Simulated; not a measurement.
GaMe2(CCH) (C4H7Ga), relaxed as a singlet with RKS PBE0-D4/def2-SVP, starting from the GFN2-xTB geometry. Force threshold 0.02 eV/Å.

Start:

```xyz
12

Ga    0.0426    0.0509    0.0330
C    -1.0342    1.5097    0.9592
H    -0.8676    2.4794    0.4813
H    -0.7362    1.6086    2.0070
H    -2.1051    1.2929    0.9253
C     2.0744   -0.0642   -0.0442
H     2.4943   -0.2156    0.9546
H     2.5007    0.8633   -0.4378
H     2.4028   -0.8903   -0.6801
C    -0.9824   -1.3803   -0.8705
C    -1.6174   -2.2478   -1.4232
H    -2.1719   -3.0065   -1.9045
```

```csv
step,energy (eV),largest force component (eV/Å),SCF passes
1,-56616.6355,1.763,16
2,-56616.7472,0.398,22
3,-56616.7558,0.053,21
4,-56616.7564,0.015,22
```

Force components are those of the run's own axes.

End:

```tsv
atom	x (Å)	y (Å)	z (Å)
Ga1	0.034	0.044	0.028
C2	-0.973	1.464	0.932
H3	-0.791	2.431	0.435
H4	-0.638	1.576	1.976
H5	-2.054	1.268	0.926
C6	1.993	-0.041	-0.032
H7	2.395	-0.198	0.982
H8	2.414	0.910	-0.398
H9	2.349	-0.857	-0.676
C10	-0.965	-1.354	-0.855
C11	-1.601	-2.234	-1.414
H12	-2.162	-3.010	-1.906
```

By distances, no bond broke or formed. The bond that changes most is Ga1–C6, from 2.04 to 1.96 Å (atoms count from 1).

No frequencies were taken in this run, so the end may be a saddle point.

Hardware: 4 threads of Intel Xeon Platinum 8259CL on a shared host. Wall time 9 s.
